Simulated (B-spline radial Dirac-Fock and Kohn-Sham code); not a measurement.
## Auger decay of the 4p3/2 hole in No

System: neutral nobelium, configuration [Rn] 5f14 7s2.

These are calculated numbers from an atomic code on a B-spline grid; the model is independent-particle rates on relativistic LDA orbitals of the hole state (multipoles up to L = 3, Coulomb Auger matrix elements, transition energies from Dirac-Fock). Kinetic energies are configuration averages from the vacuum level; the two-hole energies are estimated from single-hole states.

| transition | kinetic energy (eV) | width (meV) | share (%) |
| --- | --- | --- | --- |
| N3-N4O3 | 3.40 | 576 | 5.6 |
| N3-N5O3 | 77.63 | 1420 | 13.8 |
| N3-N4O4 | 135.1 | 215 | 2.1 |
| N3-N4O5 | 151.1 | 310 | 3.0 |
| N3-N5O4 | 208.4 | 1320 | 12.9 |
| N3-N5O5 | 225.6 | 1560 | 15.2 |
| N3-N6O1 | 306.7 | 126 | 1.2 |
| N3-N5P1 | 312.9 | 247 | 2.4 |
| N3-N7O1 | 326.9 | 296 | 2.9 |
| N3-N5P2 | 342.4 | 224 | 2.2 |
| N3-N5P3 | 360.9 | 173 | 1.7 |
| N3-N5O6 | 373.0 | 216 | 2.1 |
| N3-N5O7 | 375.6 | 261 | 2.5 |
| N3-N7O2 | 415.5 | 204 | 2.0 |
| N3-N6O3 | 506.5 | 553 | 5.4 |
| N3-N7O3 | 526.8 | 669 | 6.5 |
| N3-N6O5 | 654.2 | 80.3 | 0.8 |
| N3-N7O5 | 674.7 | 113 | 1.1 |
| N3-N7O6 | 822.3 | 79.2 | 0.8 |
| N3-N7O7 | 825.0 | 91.8 | 0.9 |
| N3-O3O4 | 988.3 | 99.0 | 1.0 |
| N3-O3O5 | 1006.2 | 130 | 1.3 |
| N3-O3O6 | 1150.9 | 81.6 | 0.8 |
| N3-O3O7 | 1153.7 | 97.1 | 0.9 |

Coster-Kronig rates are the weakest part of this model and often come out 1.5 to 2.5 times too large. Channels within a few eV of threshold rest on estimated energies and may be closed in reality. The listed channels hold 89 % of the non-radiative rate. Summed by principal shells, of 10.3 eV in all: NNO 81.6 %, NNP 9.5 %, NOO 6.9 %, NOP 0.9 %, NNN 0.6 %, NNQ 0.4 %.
